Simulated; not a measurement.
Molecule: CHO, charge 0, multiplicity 2. 
Coordinates optimised at B3LYP-D3(BJ)/def2-TZVP:
```
C
O 1 1.1718
H 1 1.1249 2 124.43
```
Charge 0, spin multiplicity 2.

Quantity: vertical ionisation energy (to the singlet state of charge +1; each state is the SCF solution reached for its spin; for the singlet the Hartree-Fock reference is unstable and T1 is 0.023), in eV. Valence correlation only, unless marked. Open shells are spin-unrestricted. No spin-orbit coupling. No relativistic terms. CBS marks a two-point X^-3 extrapolation of the correlation energy; Hartree-Fock from the larger set.

```
level                                 program  vertical ionisation energy (eV)
------------------------------------  -------  -------------------------------
SCS-MP2/aug-cc-pVDZ                   unnamed                       (withheld)
SCS-MP2/def2-QZVPPD                   unnamed                             8.98
CCSD/def2-QZVPPD                      unnamed                             9.34
CCSD(T)/CBS(aug-cc-pVTZ,aug-cc-pVQZ)  unnamed                             9.27
```

Q: Some entries are withheld; supply them.

A: 
- SCS-MP2/aug-cc-pVDZ, vertical ionisation energy (eV): 8.81
